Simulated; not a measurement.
Input:

Input:
```yaml
crystal:
  periodic: [false, false, false]
  atoms:
    - {symbol: Ge, position_ang: [-0.00000000, -0.00000000, -1.13240811]}
    - {symbol: Ge, position_ang: [0.00000000, 0.00000000, 1.05062557]}
    - {symbol: H, position_ang: [0.00000000, 0.00000000, 2.61704156]}
basis:
  gaussian:
    orbitals: def2-TZVPD
hamiltonian:
  xc: {name: B3LYP}
total_charge: -1
output: {forces: true}
```

Problem. Which total energy does the run end on?

Solution. -4154.70254 Eh (B3LYP/def2-TZVPD). The basis has 117 functions.
